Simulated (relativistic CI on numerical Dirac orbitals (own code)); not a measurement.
## Radial parameters of Fl¹¹⁺

These numbers are calculated, not measured: Dirac-Coulomb-Breit CI, separate exchange-only KLI orbitals for each configuration, model QED (radiative potential, 1s self-energy scaled to tabulated hydrogen-like ionisation energies up to Z = 110 and extrapolated), unscaled Slater integrals (own radial code, finite nucleus).

Slater integrals F^k, G^k are unscaled and averaged over j, outside the closed core [Xe] 4f14 5d10 5f14 6s2; ζ comes from projecting the Hamiltonian with its Breit term on Σ l·s of the shell.

- 6p⁶6d³: F^2(6d,6d) = 84275, F^4(6d,6d) = 58278, ζ(6d) = 19353 cm⁻¹; <r>(6d) = 1.286, <r^2>(6d) = 1.84 (bohr units).
- 6p⁶6d²7s: F^2(6d,6d) = 84344, F^4(6d,6d) = 58305, ζ(6d) = 19637, G^2(6d,7s) = 40291 cm⁻¹; <r>(6d) = 1.283, <r^2>(6d) = 1.834, <r>(7s) = 1.656, <r^2>(7s) = 3.025 (bohr units).
- 6p⁶6d²6f: F^2(6d,6d) = 84391, F^4(6d,6d) = 58337, ζ(6d) = 19754, F^2(6d,6f) = 64512, F^4(6d,6f) = 42113, G^1(6d,6f) = 70438, G^3(6d,6f) = 45082, G^5(6d,6f) = 32967, ζ(6f) = 1732.6 cm⁻¹; <r>(6d) = 1.282, <r^2>(6d) = 1.831, <r>(6f) = 1.704, <r^2>(6f) = 3.245 (bohr units).

Give the Racah parameters of the d shell in 6p⁶6d³.

B = F²/49 − 5F⁴/441 = 1059 cm⁻¹ and C = 35F⁴/441 = 4625 cm⁻¹.

Averages of the first 10 configurations, taken without configuration mixing, which lowers the lowest level and can move excited configurations by several eV; other configurations of the list can lie among them:

```csv
Configuration,Parity,States,Average energy above the lowest level (eV)
6p⁶6d³,even,120,12.0
6p⁶6d²7s,even,90,32.5
6p⁶6d²6f,odd,630,72.7
6p⁶6d²7p,odd,270,60.1
6p⁵6d⁴,odd,1260,93.1
6p⁶6d7s7p,odd,120,81.2
6p⁶6d6f7s,odd,280,94.4
6p⁶6d²6g,even,810,118.9
6p⁶6d²7d,even,450,88.8
6p⁶6d²5g,even,810,91.5
```

Timing: the calculation behind this took 8 s of wall time on one thread of Intel Xeon Platinum 8375C (Ice Lake). The host was shared with other jobs.
